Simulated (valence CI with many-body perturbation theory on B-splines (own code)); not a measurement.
## E1 transitions of Cm63+

Method: valence CI with perturbative core correlation (CI+MBPT): five valence electrons over a frozen Dirac-Fock core [Ar] 3d10, radial functions for each j: 11 s, 11 p, 10 d, 8 f, 5 g, 2 h, with the one-electron correlation potential Σ1 (screened to all orders), the two-electron term Σ2, the three-electron term Σ3, Breit, model QED; selected single and double excitations, second order for the rest, scaled by the run's own slope (own B-spline code, finite nucleus).

No measured spectrum was set against this ion. As an estimate, large intervals hold to a few tenths of a per cent, small ones and those within an open d or f shell to about a per cent. Among the levels kept, up to 2000 cm⁻¹ of a level comes from second order outside the variational space, and about a tenth of that is noise between levels of different J, which matters for small intervals.

Lines 1 to 50 of 533 in falling wavelength, among levels below 1277.1 eV, chosen from the strongest by gf and those to the six lowest levels. Wavelengths and rates use the calculated energies. Electric multipoles are in the length gauge, E1 and E2 with the static RPA response of the core. Weak lines are less certain than strong ones. Lines between different terms over intervals too small for the method are left out, as are lines whose strength nearly cancels. Where a level lies close to another of its J and parity, the split of strength between their lines is uncertain. The highest levels of a list are the least certain.

Levels are named by their leading jj configuration (3d3/2^4 stands for four electrons in 3d with j = 3/2), which in mixed levels can hold well under half, so a name can repeat and another be missing. Letters in brackets count levels of one name in rising energy.

| λ vac (Å) | Upper | Lower | A (s⁻¹) | log gf | Branch % |
| --- | --- | --- | --- | --- | --- |
| 94.23 | (4s 4p1/2^2 4d3/2^2) J=5/2 | (4s^2 4p1/2 4d3/2^2) J=3/2 | 1.64e+10 | -0.88 | 5.6 |
| 89.42 | (4s 4p1/2^2 4p3/2 4d3/2) J=7/2 | (4s^2 4p1/2 4p3/2 4d3/2) J=5/2 [b] | 1.77e+10 | -0.77 | 15.4 |
| 87.63 | (4s 4p1/2^2 4d3/2 4d5/2) J=9/2 | (4s^2 4p1/2 4p3/2 4f5/2) J=7/2 [a] | 1.42e+10 | -0.79 | 4.4 |
| 85.88 | (4s 4p1/2 4p3/2^2 4d3/2) J=9/2 | (4s^2 4p3/2^2 4d3/2) J=7/2 | 2.47e+10 | -0.56 | 1.3 |
| 82.69 | (4s 4p1/2^2 4p3/2 4d5/2) J=9/2 | (4s^2 4p1/2 4p3/2 4d5/2) J=9/2 | 1.99e+10 | -0.69 | 34.8 |
| 81.85 | (4s 4p1/2^2 4p3/2 4f5/2) J=9/2 | (4s^2 4p1/2 4p3/2 4f7/2) J=7/2 [a] | 2.63e+10 | -0.58 | 1.7 |
| 81.69 | (4s 4p1/2^2 4p3/2 4f7/2) J=11/2 | (4s^2 4p1/2 4p3/2 4f7/2) J=11/2 | 2.23e+10 | -0.57 | 4.2 |
| 81.12 | (4s 4p1/2^2 4p3/2 4d5/2) J=7/2 [a] | (4s^2 4p1/2 4p3/2 4d5/2) J=5/2 [b] | 1.77e+10 | -0.85 | 1.5 |
| 80.40 | (4s 4p1/2^2 4p3/2^2) J=5/2 | (4s^2 4p1/2 4p3/2^2) J=5/2 | 2.24e+10 | -0.88 | 2.1 |
| 80.29 | (4s 4p1/2^2 4d5/2^2) J=9/2 | (4s^2 4p1/2 4d5/2^2) J=9/2 | 2.41e+10 | -0.63 | 1.1 |
| 79.96 | (4s 4p1/2 4p3/2^2 4d5/2) J=11/2 | (4s^2 4p3/2^2 4d5/2) J=9/2 | 3.24e+10 | -0.43 | 2.8 |
| 79.75 | (4s 4p1/2^2 4p3/2 4f7/2) J=9/2 [a] | (4s^2 4p1/2 4p3/2 4f7/2) J=9/2 [b] | 1.87e+10 | -0.75 | 2.7 |
| 79.75 | (4s 4p1/2^2 4d5/2^2) J=9/2 | (4s^2 4p1/2 4d5/2^2) J=7/2 | 3.92e+10 | -0.43 | 1.8 |
| 79.25 | (4s 4p1/2^2 4p3/2 4f7/2) J=9/2 [a] | (4s^2 4p1/2 4p3/2 4f7/2) J=7/2 [c] | 2.44e+10 | -0.64 | 3.5 |
| 79.05 | (4s 4p1/2^2 4d3/2^2) J=3/2 | (4s^2 4p1/2 4d3/2^2) J=5/2 | 4.64e+10 | -0.76 | 25.1 |
| 78.90 | (4s 4p1/2^2 4p3/2 4f5/2) J=9/2 | (4s^2 4p1/2 4p3/2 4f5/2) J=9/2 | 2.56e+10 | -0.62 | 1.7 |
| 78.70 | (4s 4p1/2 4p3/2^2 4d5/2) J=9/2 [b] | (4s^2 4p3/2^2 4d5/2) J=7/2 | 3.32e+10 | -0.51 | 2.3 |
| 78.55 | (4s 4p1/2^2 4p3/2 4f7/2) J=11/2 | (4s^2 4p1/2 4p3/2 4f7/2) J=9/2 [a] | 4.03e+10 | -0.35 | 7.6 |
| 78.52 | (4s 4p1/2^2 4d3/2 4d5/2) J=7/2 [a] | (4s^2 4p1/2 4d3/2 4d5/2) J=5/2 | 1.63e+10 | -0.92 | 2.7 |
| 78.12 | (4s 4p1/2^2 4d5/2^2) J=5/2 | (4s^2 4p1/2 4d5/2^2) J=5/2 | 3.25e+10 | -0.75 | 1.6 |
| 78.11 | (4s 4p1/2^2 4p3/2 4d5/2) J=9/2 | (4s^2 4p1/2 4p3/2 4d5/2) J=7/2 [a] | 3.71e+10 | -0.47 | 64.9 |
| 77.75 | (4s 4p1/2^2 4d5/2^2) J=5/2 | (4s^2 4p1/2 4d5/2^2) J=3/2 | 3.80e+10 | -0.68 | 1.9 |
| 77.69 | (4s 4p1/2^2 4p3/2 4d5/2) J=5/2 [a] | (4s^2 4p1/2 4p3/2 4d5/2) J=5/2 [a] | 2.84e+10 | -0.81 | 2.1 |
| 77.41 | (4s 4p1/2^2 4p3/2 4d3/2) J=7/2 | (4s^2 4p1/2 4p3/2 4d3/2) J=7/2 | 2.86e+10 | -0.69 | 24.9 |
| 77.39 | (4s 4p1/2^2 4p3/2 4f5/2) J=7/2 [a] | (4s^2 4p1/2 4p3/2 4f5/2) J=7/2 [b] | 2.21e+10 | -0.80 | 1.6 |
| 77.31 | (4s 4p1/2^2 4p3/2 4d3/2) J=5/2 [a] | (4s^2 4p1/2 4p3/2 4d3/2) J=5/2 [a] | 2.79e+10 | -0.82 | 24.9 |
| 77.29 | (4s 4p1/2^2 4d3/2 4d5/2) J=7/2 [a] | (4s^2 4p1/2 4d3/2 4d5/2) J=7/2 | 2.89e+10 | -0.68 | 4.8 |
| 77.27 | (4s 4p1/2^2 4d3/2 4d5/2) J=5/2 [a] | (4s^2 4p1/2 4d3/2 4d5/2) J=5/2 | 2.51e+10 | -0.87 | 3.3 |
| 77.17 | (4s 4p1/2^2 4p3/2 4f7/2) J=3/2 | (4s^2 4p1/2 4p3/2 4f7/2) J=5/2 [b] | 4.77e+10 | -0.77 | 7.7 |
| 76.95 | (4s 4p1/2^2 4p3/2 4f5/2) J=7/2 [a] | (4s^2 4p1/2 4p3/2 4f5/2) J=5/2 [a] | 1.94e+10 | -0.86 | 1.4 |
| 76.86 | (4s 4p1/2^2 4p3/2 4f5/2) J=7/2 [b] | (4s^2 4p1/2 4p3/2 4f7/2) J=7/2 [b] | 2.18e+10 | -0.81 | 0.8 |
| 76.64 | (4s 4p1/2^2 4p3/2^2) J=5/2 | (4s^2 4p1/2 4p3/2^2) J=3/2 | 3.19e+10 | -0.77 | 3.0 |
| 76.42 | (4s 4p1/2 4p3/2^3) J=5/2 | (4s^2 4p3/2^3) J=3/2 | 3.61e+10 | -0.72 | 1.0 |
| 76.42 | (4s 4p1/2^2 4p3/2 4f5/2) J=7/2 [b] | (4s^2 4p1/2 4p3/2 4f7/2) J=5/2 [a] | 1.86e+10 | -0.89 | 0.6 |
| 76.35 | (4s 4p1/2^2 4p3/2 4d5/2) J=5/2 [a] | (4s^2 4p1/2 4p3/2 4d5/2) J=3/2 [a] | 3.65e+10 | -0.72 | 2.7 |
| 76.34 | (4s 4p1/2^2 4d5/2^2) J=1/2 | (4s^2 4p1/2 4d5/2^2) J=1/2 | 7.59e+10 | -0.88 | 4.0 |
| 76.31 | (4s 4p1/2^2 4d3/2 4d5/2) J=9/2 | (4s^2 4p1/2 4d3/2 4d5/2) J=9/2 | 3.10e+10 | -0.57 | 9.6 |
| 75.57 | (4s 4p1/2^2 4p3/2 4f7/2) J=5/2 [a] | (4s^2 4p1/2 4p3/2 4f7/2) J=7/2 [b] | 2.36e+10 | -0.92 | 2.4 |
| 75.28 | (4s 4p1/2^2 4d3/2^2) J=5/2 | (4s^2 4p1/2 4d3/2^2) J=5/2 | 4.03e+10 | -0.69 | 13.7 |
| 74.94 | (4s 4p1/2 4p3/2^2 4d5/2) J=7/2 [d] | (4s^2 4p3/2^2 4d5/2) J=5/2 [a] | 2.70e+10 | -0.74 | 0.4 |
| 74.56 | (4s 4p1/2 4p3/2^2 4d3/2) J=7/2 [c] | (4s^2 4p3/2^2 4d3/2) J=7/2 | 4.13e+10 | -0.56 | 0.4 |
| 74.48 | (4s 4p1/2^2 4p3/2^2) J=1/2 | (4s^2 4p1/2 4p3/2^2) J=1/2 | 7.22e+10 | -0.92 | 2.8 |
| 74.00 | (4s 4p1/2^2 4p3/2 4d5/2) J=3/2 [b] | (4s^2 4p1/2 4p3/2 4d5/2) J=3/2 [b] | 4.27e+10 | -0.85 | 1.1 |
| 73.92 | (4s 4p1/2^2 4d5/2^2) J=3/2 | (4s^2 4p1/2 4d5/2^2) J=5/2 | 6.68e+10 | -0.66 | 3.5 |
| 73.67 | (4s 4p1/2^2 4p3/2 4d5/2) J=3/2 [a] | (4s^2 4p1/2 4p3/2 4d5/2) J=5/2 [a] | 5.23e+10 | -0.77 | 4.7 |
| 72.96 | (4s 4p1/2^2 4d3/2 4d5/2) J=7/2 [b] | (4s^2 4p1/2 4d3/2 4d5/2) J=9/2 | 5.72e+10 | -0.44 | 6.7 |
| 72.72 | (4s 4p1/2^2 4d5/2^2) J=7/2 | (4s^2 4p1/2 4d5/2^2) J=9/2 | 6.84e+10 | -0.36 | 3.0 |
| 72.64 | (4s 4p1/2^2 4p3/2 4f7/2) J=5/2 [b] | (4s^2 4p1/2 4p3/2 4f7/2) J=3/2 | 5.03e+10 | -0.62 | 1.3 |
| 72.56 | (4s 4p1/2^2 4p3/2 4d5/2) J=7/2 [a] | (4s^2 4p1/2 4p3/2 4d5/2) J=9/2 | 2.30e+10 | -0.84 | 1.9 |
| 72.27 | (4s 4p1/2^2 4d5/2^2) J=7/2 | (4s^2 4p1/2 4d5/2^2) J=7/2 | 2.36e+10 | -0.83 | 1.0 |

(1) How does gf follow from A for the line at 75.57 Å?

## Answers

(1) gf = 1.4992 × (2J+1)_upper × A / σ², with σ = 1323339 cm⁻¹ and 2J+1 = 6: gf = 0.121.

A run of the calculation behind this took 5.5 min (wall time) on one thread of Arm Neoverse V1. The host was shared with other jobs, which can slow a run.
